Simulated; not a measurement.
Reactions of CH6BNO (`CB(N)O`).

Isolated molecules relaxed with PBE0-D4/def2-TZVP; ΔE leaves out vibrations. CCSD(T)/CBS is the MP2 limit (def2-TZVPP, def2-QZVPP) plus CCSD(T) − MP2 in def2-TZVPP, frozen cores. Small cases extrapolate CCSD(T) itself. Functionals use def2-TZVPP. Triplets are unrestricted, without spin–orbit coupling. Each species was taken in one conformer, which may not be the lowest.

```csv
reaction,r2SCAN-D4 (kJ/mol),PBE-D4 (kJ/mol)
`CB(N)O` + `CSC(C)S` → `CSB(C)N` + `CC(O)S`,84,81
`CB(N)O` + CH₃NH₂ → `CNB(C)N` + H₂O,27,22
`CB(N)O` + NH₃ → `CB(N)N` + H₂O,32,28
`CB(N)O` + `B[SiH](C)S` → `BB(C)O` + `C[SiH](N)S`,58,61
`CB(N)O` → `NCBO`,189,178
`CB(N)O` → `BOCN`,254,244
`CB(N)O` + `BN` → `BNB(C)N` + H₂O,46,43
`CB(N)O` + `C[SiH2]C#N` → `CB(N)[SiH2]C#N` + CH₃OH,227,209
`CB(N)O` + H–F → `CB(N)F` + H₂O,-28,-25
`CB(N)O` → `[CH2]` (triplet) + `NBO`,458,484
```

Give the CCSD(T)/CBS values in the same order. (Best estimate.)

The calculation gave: 91, 21, 27, 58, 186, 251, 38, 226, -24, 477 kJ/mol.

Largest T1 diagnostic: 0.013, for `CB(N)[SiH2]C#N`.

Extrapolated directly: `CB(N)O` → `NCBO`; `CB(N)O` → `[CH2]` (triplet) + `NBO`.

Wall times of runs on species here (2 to 14 atoms): PBE-D4/def2-TZVPP single point (23 runs), 0.2 to 7 s each; PBE0-D4/def2-TZVP vibrational analysis (17 runs), 0.8 s to 5.8 min each. They ran on 2 to 4 threads of various AMD EPYC, Arm Neoverse and Intel Xeon processors (where recorded). Some hosts were shared with other jobs. The program was a development build.
